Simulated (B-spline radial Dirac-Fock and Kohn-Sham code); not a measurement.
## Successive ionisation energies of berkelium: Dirac-Fock against NIST

Level of theory: multi-electron Dirac-Fock with separately optimised hole states, Breit and Lamb-shift corrections added in first order; a radial B-spline solver. Each value is the difference of the configuration-average energies of two neighbouring ions in their tabulated ground configurations. The model has no electron correlation. NIST's values refer to the lowest levels; many for high charge states are themselves semi-empirical or theoretical. Where a p, d or f shell is open in either ion the computed value averages over both j values and all terms, while the table refers to the lowest levels; that difference holds spin-orbit splitting (largest in heavy or highly charged ions), term energies where several electrons share open shells, and correlation, and it can reach 10 % or more.

| ion | configuration | computed (eV) | NIST (eV) | kind | NIST − computed (eV) |
| --- | --- | --- | --- | --- | --- |
| Bk²⁸⁺ | [Xe] 4f14 5d1 | 790.7 | 800 ± 4 | theoretical | +9.28 |
| Bk²⁹⁺ | [Xe] 4f14 | 984.9 | 960 ± 50 | theoretical | -24.85 |
| Bk³⁰⁺ | [Kr] 4d10 4f14 5s2 5p5 | 1021.4 | 1000 ± 50 | theoretical | -21.38 |
| Bk³¹⁺ | [Kr] 4d10 4f14 5s2 5p4 | 1058.2 | 1040 ± 50 | theoretical | -18.24 |
| Bk³²⁺ | [Kr] 4d10 4f14 5s2 5p3 | 1095.4 | 1080 ± 50 | theoretical | -15.42 |
| Bk³³⁺ | [Kr] 4d10 4f14 5s2 5p2 | 1132.9 | 1200 ± 60 | theoretical | +67.07 |
| Bk³⁴⁺ | [Kr] 4d10 4f14 5s2 5p1 | 1170.8 | 1240 ± 60 | theoretical | +69.23 |
| Bk³⁵⁺ | [Kr] 4d10 4f14 5s2 | 1350.3 | 1360 ± 70 | theoretical | +9.70 |
| Bk³⁶⁺ | [Kr] 4d10 4f14 5s1 | 1393.3 | 1410 ± 70 | theoretical | +16.67 |

**Question.** Where in this range is the largest relative jump, and why?

**Answer.** From Bk²⁸⁺ (790.7 eV) to Bk²⁹⁺ (984.9 eV), a factor of 1.25. The configuration goes from [Xe] 4f14 5d1 to [Xe] 4f14, so the next electron comes out of a deeper subshell.
